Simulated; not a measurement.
Values are calculated unless marked as measured or tabulated.
The mendelevium ion Md2+, 99 electrons, occupied as [Rn] 5f11 7s2 (not the ground configuration).

Code: a radial shooting solver on a logarithmic mesh with Libxc functionals. Model: scalar-relativistic Kohn-Sham, PBE, spin-polarised, spherical densities, finite nucleus; open shells are filled with parallel spins first (spin-orbit coupling, left out, can overturn this in heavy ions); Fermi nuclear charge, rms radius 5.89 fm (estimated from 0.836 A^(1/3) + 0.57 fm).

Energy parts (hartree):
total: -35607.0771
kinetic: 43749.5368
electron-nucleus: -91771.9726
Hartree: 12975.0300
exchange-correlation: -559.6713

Orbitals (lengths in bohr, moments of r in powers of bohr; <r^-3> diverges for s and p1/2; r(90%) holds 90 % of the orbital's charge):
1s down: occ. 1; eigenvalue (hartree) -5374.206; r(90%) 0.0221; <r^2> 0.0001988
1s up: occ. 1; eigenvalue (hartree) -5374.206; r(90%) 0.0221; <r^2> 0.0001988
2s up: occ. 1; eigenvalue (hartree) -1043.680; r(90%) 0.0777; <r^2> 0.002931
2s down: occ. 1; eigenvalue (hartree) -1043.679; r(90%) 0.0777; <r^2> 0.002931
2p up: occ. 3; eigenvalue (hartree) -835.2217; <r^-3> 71450; r(90%) 0.0779; <r^2> 0.002774
2p down: occ. 3; eigenvalue (hartree) -835.2210; <r^-3> 71450; r(90%) 0.0779; <r^2> 0.002774
3s up: occ. 1; eigenvalue (hartree) -271.9241; r(90%) 0.189; <r^2> 0.01883
3s down: occ. 1; eigenvalue (hartree) -271.9065; r(90%) 0.189; <r^2> 0.01883
3p up: occ. 3; eigenvalue (hartree) -215.2575; <r^-3> 17990; r(90%) 0.202; <r^2> 0.02105
3p down: occ. 3; eigenvalue (hartree) -215.2385; <r^-3> 17990; r(90%) 0.202; <r^2> 0.02105
3d up: occ. 5; eigenvalue (hartree) -172.9973; <r^-3> 1817; r(90%) 0.190; <r^2> 0.01770
3d down: occ. 5; eigenvalue (hartree) -172.9823; <r^-3> 1817; r(90%) 0.190; <r^2> 0.01770
4s up: occ. 1; eigenvalue (hartree) -73.64912; r(90%) 0.393; <r^2> 0.08519
4s down: occ. 1; eigenvalue (hartree) -73.63798; r(90%) 0.393; <r^2> 0.08519
4p up: occ. 3; eigenvalue (hartree) -55.20977; <r^-3> 4968; r(90%) 0.433; <r^2> 0.1023
4p down: occ. 3; eigenvalue (hartree) -55.20066; <r^-3> 4968; r(90%) 0.433; <r^2> 0.1023
4d up: occ. 5; eigenvalue (hartree) -39.10555; <r^-3> 465.6; r(90%) 0.457; <r^2> 0.1105
4d down: occ. 5; eigenvalue (hartree) -39.09524; <r^-3> 465.5; r(90%) 0.457; <r^2> 0.1105
4f up: occ. 7; eigenvalue (hartree) -22.92902; <r^-3> 107.7; r(90%) 0.459; <r^2> 0.1040
4f down: occ. 7; eigenvalue (hartree) -22.91228; <r^-3> 107.7; r(90%) 0.459; <r^2> 0.1040
5s up: occ. 1; eigenvalue (hartree) -17.82830; r(90%) 0.783; <r^2> 0.3455
5s down: occ. 1; eigenvalue (hartree) -17.77669; r(90%) 0.782; <r^2> 0.3449
5p up: occ. 3; eigenvalue (hartree) -11.89654; <r^-3> 1295; r(90%) 0.896; <r^2> 0.4473
5p down: occ. 3; eigenvalue (hartree) -11.83144; <r^-3> 1299; r(90%) 0.895; <r^2> 0.4464
5d up: occ. 5; eigenvalue (hartree) -6.34624; <r^-3> 102.7; r(90%) 1.05; <r^2> 0.5984
5d down: occ. 5; eigenvalue (hartree) -6.27248; <r^-3> 103.0; r(90%) 1.05; <r^2> 0.5978
6s up: occ. 1; eigenvalue (hartree) -3.28361; r(90%) 1.70; <r^2> 1.608
6s down: occ. 1; eigenvalue (hartree) -3.22392; r(90%) 1.71; <r^2> 1.623
6p up: occ. 3; eigenvalue (hartree) -1.84700; <r^-3> 213.8; r(90%) 2.15; <r^2> 2.513
6p down: occ. 3; eigenvalue (hartree) -1.80647; <r^-3> 208.5; r(90%) 2.17; <r^2> 2.554
5f up: occ. 7; eigenvalue (hartree) -1.26702; <r^-3> 13.57; r(90%) 1.57; <r^2> 1.199
5f down: occ. 4; eigenvalue (hartree) -1.19680; <r^-3> 13.44; r(90%) 1.59; <r^2> 1.226
7s up: occ. 1; eigenvalue (hartree) -0.72240; r(90%) 4.17; <r^2> 9.535
7s down: occ. 1; eigenvalue (hartree) -0.71510; r(90%) 4.20; <r^2> 9.676

The highest occupied level is 7s down at -19.459 eV. The electron density at the nucleus is 1.496e+07 e/bohr^3 (large components only). Spin moment in Bohr magnetons: 3. The spin density at the nucleus is -0.39 e/bohr^3 (1s 0.05, 2s -2.66, 3s -19.04, 4s 17.87, 5s -58.18, 6s 51.28, 7s 10.29).

The calculation behind this took 0.54 s of wall time on one thread (processor not recorded).
